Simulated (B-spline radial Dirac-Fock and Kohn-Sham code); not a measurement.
Level of theory: multi-electron Dirac-Fock with separately optimised hole states, Breit and Lamb-shift corrections added in first order; a radial finite-basis atomic code. The model has no electron correlation.

Q: Identify the element and charge state from the binding energies below (tabulated ground configuration; the least bound level is included).

```
level  binding energy (eV)
   1s              34640.4
   2s               6624.0
2p1/2               6292.8
2p3/2               5994.2
   3s               2304.0
3p1/2               2168.8
   3d               1901.3
```

A: I³¹⁺: Z = 53 with 22 electrons, [Ar] 3d4. The hydrogen-like estimate √(E/Ry) = 50.5 for the K level lies 2.5 below Z (screening lowers it, relativity raises it); the outermost level, at 1901.3 eV, fixes the charge.

Q: An atom or ion in its tabulated ground configuration has these computed binding energies (the last is its least bound level). Which is it?

```
level  binding energy (eV)
    K              68627.3
   L1              15826.3
   L2              15375.7
   L3              14227.4
```

A: Lu⁶¹⁺: Z = 71 with 10 electrons, [He] 2s2 2p6. The hydrogen-like estimate √(E/Ry) = 71.0 for the K level lies 0.0 above Z (screening lowers it, relativity raises it); the outermost level, at 14227.4 eV, fixes the charge.

Q: An atom or ion in its tabulated ground configuration has these computed binding energies (the last is its least bound level). Which is it?

| level | binding energy (eV) |
| --- | --- |
| 2p3/2 | 11377.9 |
| 3d3/2 | 2277.5 |
| 4p1/2 | 743.0 |
| 4p3/2 | 658.3 |
| 4d3/2 | 472.7 |
| 4d5/2 | 457.0 |
| 5p3/2 | 191.9 |

A: Ir⁹⁺: Z = 77 with 68 electrons, [Xe] 4f14.

Q: An atom or ion in its tabulated ground configuration has these computed binding energies (the last is its least bound level). Which is it?

```
level  binding energy (eV)
   L2              16289.4
   M3               3349.7
   N4                550.4
   N5                524.7
   N7                228.4
   O4                83.32
   P1                56.60
```

A: Po⁴⁺: Z = 84 with 80 electrons, [Xe] 4f14 5d10 6s2.

Q: Identify the element and charge state from the binding energies below (tabulated ground configuration; the least bound level is included).

```csv
level,binding energy (eV)
L2,15429.5
L3,13614.8
M1,5089.1
M3,4399.0
M4,3951.3
N3,1973.8
"N4,5",1769.9
```

A: Au³⁸⁺: Z = 79 with 41 electrons, [Kr] 4d5.
